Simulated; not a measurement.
The numbers below are computed, except where a source is named.
Task: Lr51+, configuration [Kr] 4d10 4f6 (the NIST ground configuration). Code: a radial shooting solver on a logarithmic mesh with Libxc functionals. Model: Dirac Kohn-Sham, relativistic LDA (MacDonald-Vosko exchange, VWN5 correlation), spin-unpolarised, spherical densities, finite nucleus; open shells fill j = l - 1/2 first; Fermi nuclear charge, rms radius 5.95 fm (estimated from 0.836 A^(1/3) + 0.57 fm). Some entries of the table are withheld. Estimate them.

| orbital | occ. | eigenvalue (Ry) | <r> (bohr) |
|---|---|---|---|
| 1s1/2 | 2 | (1) | 0.01150 |
| 2s1/2 | 2 | -2358.112 | 0.04730 |
| 2p1/2 | 2 | (2) | 0.03756 |
| 2p3/2 | 4 | (3) | 0.04933 |
| 3s1/2 | 2 | -742.5016 | 0.1234 |
| 3p1/2 | 2 | -712.0914 | 0.1149 |
| 3p3/2 | 4 | -593.6583 | 0.1355 |
| 3d3/2 | 4 | -546.6389 | 0.1159 |
| 3d5/2 | 6 | -524.1912 | 0.1217 |
| 4s1/2 | 2 | -313.2889 | 0.2569 |
| 4p1/2 | 2 | -299.1174 | 0.2522 |
| 4p3/2 | 4 | -262.8439 | 0.2859 |
| 4d3/2 | 4 | -240.9655 | 0.2745 |
| 4d5/2 | 6 | -234.2248 | 0.2834 |
| 4f5/2 | 6 | -206.8806 | 0.2571 |
| 4f7/2 | 0 | -204.7937 | 0.2611 |

Result: 
(1) 1s1/2 eigenvalue (Ry): -11344.43
(2) 2p1/2 eigenvalue (Ry): -2292.802
(3) 2p3/2 eigenvalue (Ry): -1799.465

Run time: the calculation behind this took 0.1 s of wall time on one thread (processor not recorded).
